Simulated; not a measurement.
Reactions of AlF₃H₂Si, SMILES `F[Si](F)(F)[AlH2]`.

Program: an electronic-structure code. Geometries: PBE0-D4/def2-TZVP. ΔE: electronic, gas phase. CCSD(T)/CBS adds triple-zeta CCSD(T) − MP2 to the extrapolated MP2 energy (def2 sets, frozen cores). This one scheme is used for every species. DFT in def2-TZVPP. For Br outer-core shells are correlated without core-valence functions, which leaves a few kJ/mol of doubt a bond. Scalar relativity is left out up to krypton. Each species was taken in one conformer, which may not be the lowest.

```csv
reaction,ωB97X-V (kcal/mol),CCSD/CBS(def2) (kcal/mol),HF/CBS(def2) (kcal/mol)
`F[Si](F)(F)[AlH2]` + `CCCS` → `CCC[S][AlH2]` + `F[SiH](F)F`,-28.6,-30.5,-31.4
`F[Si](F)(F)[AlH2]` + `OB1CC1` → `[AlH2][O]B1CC1` + `F[SiH](F)F`,-35.6,-38.1,-42.5
`F[Si](F)(F)[AlH2]` + `CC(C)(C)N` → `CC(C)(C)N[Si](F)(F)F` + `[AlH3]`,-19.6,-20.0,-22.2
`F[Si](F)(F)[AlH2]` + `NCN` → `NC[NH][AlH2]` + `F[SiH](F)F`,-24.9,-26.6,-27.6
`F[Si](F)(F)[AlH2]` + `[CH2]1[NH][AlH]1` → `[AlH2][N]1[CH2][AlH]1` + `F[SiH](F)F`,-26.7,-28.5,-30.7
`F[Si](F)(F)[AlH2]` + `C[SiH3]` → `C[SiH2][Si](F)(F)F` + `[AlH3]`,0.1,0.7,1.4
`F[Si](F)(F)[AlH2]` + HBr → `F[Si](F)(F)Br` + `[AlH3]`,-20.5,-21.5,-23.9
`F[Si](F)(F)[AlH2]` + `BC` → `CB[Si](F)(F)F` + `[AlH3]`,2.4,2.8,2.8
`F[Si](F)(F)[AlH2]` + `C[SiH](O)F` → `C[SiH](F)[O][AlH2]` + `F[SiH](F)F`,-40.9,-43.2,-47.7
`F[Si](F)(F)[AlH2]` + `[AlH2][SH]` → `[AlH2][S][AlH2]` + `F[SiH](F)F`,-30.5,-32.6,-33.9
```

Task: Give the CCSD(T)/CBS values in the same order. (An estimate is asked.)

Result: Computed: -30.8, -37.5, -19.8, -26.7, -28.7, 0.5, -21.4, 2.8, -42.6, -32.7 kcal/mol.

Largest T1 diagnostic: 0.015, for `[CH2]1[NH][AlH]1`.

Wall times of runs on species here (2 to 19 atoms): PBE0-D4/def2-TZVPP single point (23 runs), 0.35 to 15 s each on 2 to 5 threads, plus one NVIDIA H100 GPU for one of the runs; PBE0-D4/def2-TZVP vibrational analysis (18 runs), 3.5 s to 5.1 min each on 2 to 4 threads. They ran on various AMD EPYC, Arm Neoverse and Intel Xeon processors (where recorded). Some hosts and some GPUs were shared, and the program was a development build.
